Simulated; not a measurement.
Isoelectronic series with 48 electrons, each ion in its NIST ground configuration. Calculated with a radial shooting solver on a logarithmic mesh with Libxc functionals: scalar-relativistic Kohn-Sham, PBEsol, spin-polarised, spherical densities, finite nucleus; open shells are filled with parallel spins first (spin-orbit coupling, left out, can overturn this in heavy ions); Fermi nuclear charge, rms radius of each element as measured or else 0.836 A^(1/3) + 0.57 fm. Total energies (hartree) and orbital eigenvalues (eV) (* marks an orbital that is empty in some or all of the ions):

ion    configuration  E (hartree)        5s*         4d
Cd     [Kr] 4d10 5s2  -5591.92475    -5.7000   -11.7301
Ba8+   [Kr] 4d10 5s2   -8116.6945  -124.5996  -192.1846
Gd16+  [Kr] 4d10 4f2  -11184.1228  -321.6317  -479.3573
Hf24+  [Kr] 4d10 4f2  -14827.5242  -605.5483  -892.8339
Hg32+  [Kr] 4d10 4f2  -19084.5559  -974.5753  -1420.477
Ra40+  [Kr] 4d10 4f2  -24008.3604  -1433.835  -2062.059
Cm48+  [Kr] 4d10 4f2  -29672.0070  -1991.277  -2818.325

Run times: 7 timed runs behind this took 0.17 to 0.21 s of wall time each (median 0.2 s), on one thread (processor not recorded).
